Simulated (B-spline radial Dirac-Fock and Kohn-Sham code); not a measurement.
## Auger decay of the K hole in No²⁺

System: nobelium as No²⁺ in the configuration 1s2 2s2 2p6 3s2 3p6 3d10 4s2 4p6 4d10 4f14 5s2 5p6 5d10 5f14 6s2 6p6, inside a Watson sphere of charge -2 and radius 2.4 Å (a model of the Madelung potential; inside it an electron's potential energy is raised by 12.0 eV).

Level of theory: independent-particle rates on relativistic LDA orbitals of the hole state (multipoles up to L = 3, Coulomb Auger matrix elements, transition energies from Dirac-Fock); a B-spline atomic structure program. Kinetic energies are configuration averages from the vacuum level; the two-hole energies are estimated from single-hole states. The rates lack the Breit term, which in heavy atoms raises K-L1L1 and K-L1L2.

```
transition  kinetic energy (eV)  width (meV)  share (%)
    K-L1L1              90352.8          290       11.4
    K-L1L2              91326.9          503       19.9
    K-L2L2              92175.4         23.8        0.9
    K-L1L3              97795.0          191        7.5
    K-L2L3              98693.8          397       15.7
    K-L3L3             105147.6          107        4.2
    K-L1M1             112136.0          121        4.8
    K-L1M2             112557.2          120        4.7
    K-L2M1             113094.4         84.0        3.3
    K-L1M3             114112.9         49.5        2.0
    K-L2M3             115078.1         87.6        3.5
    K-L1N1             117797.3         33.3        1.3
    K-L1N2             118000.3         33.2        1.3
    K-L1N3             118432.2         13.8        0.5
    K-L2N1             118768.1         21.8        0.9
    K-L2N3             119404.7         23.5        0.9
    K-L3M1             119510.5         30.1        1.2
    K-L3M2             119939.0         71.3        2.8
    K-L3M3             121497.9         47.1        1.9
    K-L3M4             122153.8         12.3        0.5
    K-L3N2             125381.2         18.5        0.7
    K-L3N3             125813.8         12.7        0.5
    K-M1M2             134174.2         20.4        0.8
    K-M2M3             136142.0         16.0        0.6
```

The listed channels hold 92 % of the non-radiative rate. Summed by principal shells, of 2.53 eV in all: KLL 59.6 %, KLM 26.0 %, KLN 7.1 %, KMM 2.7 %, KLO 1.9 %, KMN 1.5 %.

Values without a named source are computed, but for edge energies of neutral atoms, which are taken from tables.
